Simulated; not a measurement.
Values are calculated unless marked as measured or tabulated.
All-electron atom: Bk XXXIII in [Kr] 4d10 4f14 5s2 5p3 (the NIST ground configuration). Code: a radial shooting solver on a logarithmic mesh with Libxc functionals. Model: scalar-relativistic Kohn-Sham, LB94 model potential, spin-polarised, spherical densities, finite nucleus; open shells are filled with parallel spins first (spin-orbit coupling, left out, can overturn this in heavy ions); Fermi nuclear charge, rms radius 5.82 fm (estimated from 0.836 A^(1/3) + 0.57 fm).

X-ray form factor f0, the Fourier transform of the density (f0(0) = 65):

sin(theta)/lambda (1/angstrom),f0 (electrons)
0.05,64.890
0.1,64.561
0.15,64.020
0.2,63.277
0.25,62.345
0.3,61.240
0.4,58.588
0.5,55.485
0.6,52.103
0.8,45.107
1,38.536
1.25,31.574
1.5,26.121
2,18.964

Cost: the calculation behind this took 0.32 s of wall time on one thread (processor not recorded).
